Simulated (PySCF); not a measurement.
From one molecule to another.

First species: C8H12Si.
Structure used (GFN2-xTB), in Å, numbered top down from 1:
```
atom  x, y, z in Å
C1     0.5568   -1.7946   -2.2779
C2     0.3554   -0.8149   -1.6193
C3     0.1113    0.3667   -0.8138
C4     0.6250    1.6108   -1.5495
C5     0.8175    0.2151    0.4477
C6     1.4135    0.0940    1.4812
C7     2.1301   -0.0473    2.7315
Si8   -1.7858    0.4936   -0.4579
C9    -2.3403   -1.0769    0.4416
H10    0.7400   -2.6485   -2.8590
H11    1.6944    1.5247   -1.7399
H12    0.4522    2.5002   -0.9471
H13    0.1110    1.7260   -2.5017
H14    1.4622   -0.4232    3.5072
H15    2.9586   -0.7457    2.6106
H16    2.5268    0.9184    3.0459
H17   -2.4721    0.6365   -1.7487
H18   -2.0043    1.6876    0.3691
H19   -3.4027   -1.0450    0.6606
H20   -1.8089   -1.2007    1.3808
H21   -2.1497   -1.9597   -0.1620
```

Second species: C6H11F3O2.
Numbering: `[CH3:1][CH2:2][CH2:3][O:4][C@@H:5]([CH3:6])[O:7][C:8]([F:9])([F:10])[F:11]` (hydrogens: H12, H13, H14 on C1; H15, H16 on C2; H17, H18 on C3; H19 on C5; H20, H21, H22 on C6)

Geometry (GFN2-xTB, Å), atoms numbered from 1 in this order:
```xyz
22
C6H11F3O2 angstrom
C      3.0288   -0.4525    0.5049
C      2.1216   -1.2047   -0.4604
C      0.6484   -0.9920   -0.1362
O      0.3227    0.3722   -0.3994
C     -0.9041    0.7806    0.0230
C     -1.0284    2.2839   -0.1445
O     -1.9402    0.1365   -0.8115
C     -2.9214   -0.4499   -0.1794
F     -2.5347   -1.4758    0.6117
F     -3.6086    0.3696    0.6458
F     -3.7981   -0.9465   -1.0425
H      2.7965    0.6084    0.4794
H      2.8918   -0.8153    1.5213
H      4.0712   -0.5879    0.2287
H      2.3000   -0.8571   -1.4780
H      2.3313   -2.2744   -0.4173
H      0.4474   -1.2172    0.9212
H      0.0222   -1.6449   -0.7562
H     -1.1039    0.4699    1.0649
H     -2.0075    2.6181    0.1853
H     -0.2563    2.7678    0.4454
H     -0.8890    2.5307   -1.1924
```

Levels: PBE0/pcSseg-1 for HOMO energy, LUMO energy and HOMO–LUMO gap. Geometries: GFN2-xTB. Each species is one conformer at its optimised geometry, gas phase, non-relativistic unless stated. Electronic properties by PySCF.

Dipoles, sizes and rotational constants follow the conformer. The torsions of the flexible species, by atom-mapped SMILES:
- `[CH:1]#[C:2][C@:3]([CH3:4])([C:5]#[C:6][CH3:7])[SiH2:8][CH3:9]`: C2–C3–Si8–C9 59°

The conformers of `CCCO[C@@H](C)OC(F)(F)F` aren't listed.

```
     property  column X  column Y
  HOMO energy  -8.48 eV  -6.94 eV
  LUMO energy   1.41 eV   0.66 eV
HOMO–LUMO gap   9.89 eV   7.60 eV
```

**Question.** Which column belongs to which species?

**Answer.** Column X is the second species and column Y the first. The first has 21 atoms and 74 electrons, the second 22 and 90.

**Question.** How does each property change from the first species to the second?

**Answer.** HOMO energy -1.54 eV; LUMO energy +0.75 eV; HOMO–LUMO gap +2.29 eV.

Of two timed runs behind this (PBE0/pcSseg-1 NMR shielding; inputs of 21 to 22 atoms), the shorter needed 46 s of wall time and the longer 79 s, on one thread of Arm Neoverse N1 (where recorded). Some hosts were shared, so the times are rough.
